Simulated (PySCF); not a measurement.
Species: 3-cyanobenzaldehyde, `N#CC1=CC(C=O)=CC=C1`. The columns A, B, C and D hold Mulliken, IAO, Hirshfeld and ESP-fitted charges (e) of one PBE0/pcSseg-1 density (PySCF), in a shuffled order. Coordinates in Å (GFN2-xTB); the density's dipole moment is (-3.05, 4.64, 0.17) D.

```tsv
atom	x	y	z	A	B	C	D
N1	3.767	-1.121	0.009	-0.230	-0.435	-0.210	-0.227
C2	2.707	-0.685	0.012	+0.155	+0.354	+0.080	+0.139
C3	1.401	-0.138	0.016	-0.256	+0.002	+0.015	-0.044
C4	1.227	1.246	0.079	+0.061	-0.177	-0.015	-0.111
C5	-0.050	1.780	0.083	-0.070	-0.064	-0.034	-0.144
C6	-1.153	0.947	0.025	+0.030	-0.239	-0.023	-0.122
C7	-0.987	-0.436	-0.038	-0.399	+0.033	-0.012	-0.059
C8	-2.155	-1.331	-0.102	+0.394	+0.382	+0.124	+0.254
O9	-2.105	-2.531	-0.157	-0.343	-0.422	-0.212	-0.382
C10	0.295	-0.980	-0.043	+0.184	-0.116	-0.013	-0.099
H11	2.093	1.890	0.122	+0.104	+0.179	+0.068	+0.176
H12	-0.183	2.850	0.132	+0.107	+0.145	+0.063	+0.168
H13	-2.151	1.363	0.028	+0.093	+0.171	+0.060	+0.162
H14	-3.125	-0.794	-0.096	+0.068	+0.021	+0.045	+0.100
H15	0.414	-2.052	-0.092	+0.102	+0.166	+0.064	+0.188
```

Q: Which column most likely holds the ESP-fitted charges?

A: B. Σ q r misses the density's dipole by 0.01 D (B), 0.46 D (A), 0.72 D (D), 1.56 D (C). Charges fitted to the outside potential are the only set here that is tied to the molecule's multipoles.

Q: And the Hirshfeld charges?

A: C. The mean sizes are 0.069 e (C), 0.158 e (D), 0.173 e (A), 0.194 e (B), and Hirshfeld charges are commonly the smallest of these schemes.

As computed, A = Mulliken, B = ESP-fitted, C = Hirshfeld, D = IAO. Hydrogens on carbon: Mulliken +0.07 to +0.11, ESP-fitted +0.02 to +0.18, Hirshfeld +0.04 to +0.07, IAO +0.10 to +0.19 e.

The ESP scheme fits charges at the nuclei, held to the total charge, to the electrostatic potential on points at 1.4 to 2.0 times the van der Waals radii. The IAO scheme projects the occupied orbitals on a minimal set of polarised atomic orbitals and counts the electrons in each atom's part of it.

Isolated species at its GFN2-xTB geometry (one conformer only).

Shape of the structure used: `[N:1]#[C:2][c:3]1[cH:4][cH:5][cH:6][c:7]([CH:8]=[O:9])[cH:10]1`: C6–C7–C8–O9 180°.

Run time: the PBE0/pcSseg-1 NMR shielding run behind this (15 atoms in its input) took 81 s of wall time on one thread (processor not recorded).
